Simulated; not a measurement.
Species: the uranium ion U1.25+. Configuration: [Rn] 5f1.75 7s2 7p1 (fractional occupations, a model configuration).

Calculated with a radial shooting solver on a logarithmic mesh with Libxc functionals: Dirac Kohn-Sham, PBE, spin-unpolarised, spherical densities, finite nucleus; open shells are shared between the two j in proportion to 2j + 1; Fermi nuclear charge, rms radius 5.8571 fm.

Energy parts (eV):
part                       energy
total                  -763666.71
kinetic                 933791.85
electron-nucleus      -1967754.96
Hartree                 283293.30
exchange-correlation    -12996.90

Orbitals (lengths in bohr, moments of r in powers of bohr; r(max) is where P^2 peaks):
\begin{tabular}{lrrrrrr}
orbital & occ. & eigenvalue (eV) & r(max) & <r^2> & <r> & <1/r> \\ \hline
1s1/2 & 2 & -115663.7 & 0.008131 & 0.0002621 & 0.01366 & 122.4 \\
2s1/2 & 2 & -21618.70 & 0.04858 & 0.003861 & 0.05656 & 30.96 \\
2p1/2 & 2 & -20869.44 & 0.03464 & 0.002657 & 0.04577 & 30.95 \\
2p3/2 & 4 & -17042.87 & 0.04357 & 0.003822 & 0.05599 & 22.79 \\
3s1/2 & 2 & -5471.618 & 0.1371 & 0.02497 & 0.1472 & 11.27 \\
3p1/2 & 2 & -5125.842 & 0.1268 & 0.02241 & 0.1382 & 11.19 \\
3p3/2 & 4 & -4244.246 & 0.1446 & 0.02853 & 0.1566 & 9.030 \\
3d3/2 & 4 & -3688.188 & 0.1112 & 0.02141 & 0.1351 & 8.933 \\
3d5/2 & 6 & -3509.260 & 0.1159 & 0.02304 & 0.1405 & 8.498 \\
4s1/2 & 2 & -1408.041 & 0.3051 & 0.1158 & 0.3201 & 4.831 \\
4p1/2 & 2 & -1251.259 & 0.3009 & 0.1155 & 0.3183 & 4.724 \\
4p3/2 & 4 & -1021.419 & 0.3354 & 0.1430 & 0.3548 & 3.983 \\
4d3/2 & 4 & -769.4590 & 0.3232 & 0.1425 & 0.3516 & 3.803 \\
4d5/2 & 6 & -727.1686 & 0.3331 & 0.1513 & 0.3626 & 3.650 \\
4f5/2 & 6 & -396.1735 & 0.2834 & 0.1452 & 0.3520 & 3.383 \\
4f7/2 & 8 & -385.1553 & 0.2878 & 0.1496 & 0.3574 & 3.325 \\
5s1/2 & 2 & -327.0759 & 0.6345 & 0.4984 & 0.6677 & 2.143 \\
5p1/2 & 2 & -266.0510 & 0.6527 & 0.5413 & 0.6943 & 2.033 \\
5p3/2 & 4 & -211.5983 & 0.7242 & 0.6700 & 0.7727 & 1.760 \\
5d3/2 & 4 & -121.6419 & 0.7828 & 0.8481 & 0.8645 & 1.540 \\
5d5/2 & 6 & -113.5092 & 0.8062 & 0.9028 & 0.8919 & 1.483 \\
5f5/2 & 0.75 & -20.2101 & 1.031 & 2.123 & 1.330 & 0.9892 \\
5f7/2 & 1 & -19.2417 & 1.050 & 2.220 & 1.359 & 0.9677 \\
6s1/2 & 2 & -63.7357 & 1.341 & 2.335 & 1.448 & 0.9220 \\
6p1/2 & 2 & -45.4537 & 1.455 & 2.866 & 1.600 & 0.8255 \\
6p3/2 & 4 & -35.6907 & 1.632 & 3.657 & 1.807 & 0.7161 \\
7s1/2 & 2 & -13.6407 & 3.106 & 12.87 & 3.402 & 0.3726 \\
7p1/2 & 0.333333 & -9.5728 & 3.614 & 17.78 & 3.994 & 0.3148 \\
7p3/2 & 0.666667 & -8.1664 & 4.033 & 22.02 & 4.447 & 0.2813 \\
\end{tabular}

The highest occupied level is 7p3/2 at -8.166 eV. Summed over all electrons, <r^2> = 93.80 bohr^2, which gives a Langevin (diamagnetic) susceptibility term of -74.3 x 10^-6 cm^3/mol. The density falls to 0.001 e/bohr^3 at r = 5.25 bohr. The electron density at the nucleus is 6.136e+06 e/bohr^3.

Cost: the run behind this took 0.23 s of wall time on one thread (processor not recorded).
